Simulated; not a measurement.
C3H6O3Sn, SMILES C#C[CH2][Sn]([OH])([OH])[OH] (connectivity only; charge and spin as stated), charge -1, multiplicity 2.

The structure is a stationary point at B3LYP-D3(BJ)/def2-SVPD. The def2 effective core potentials stand for the cores of Sn; spin–orbit coupling is left out. One conformer was computed; it need not be the lowest.

Two levels are set side by side: PBE/def2-SVPD and CAM-B3LYP/def2-SVPD. Energy differences of separate SCF runs at the same geometry; the states with an electron removed or added have multiplicity 1. Differences are taken from unrounded values.

```csv
quantity,CAM-B3LYP
vertical ionisation energy (eV),2.95
```

### Question
What does PBE give, and how far is it from CAM-B3LYP? (An estimate is asked for; the answer gives what the named calculation found.)

### Answer

```csv
quantity,PBE,PBE minus CAM-B3LYP
vertical ionisation energy (eV),2.49,-0.45
```
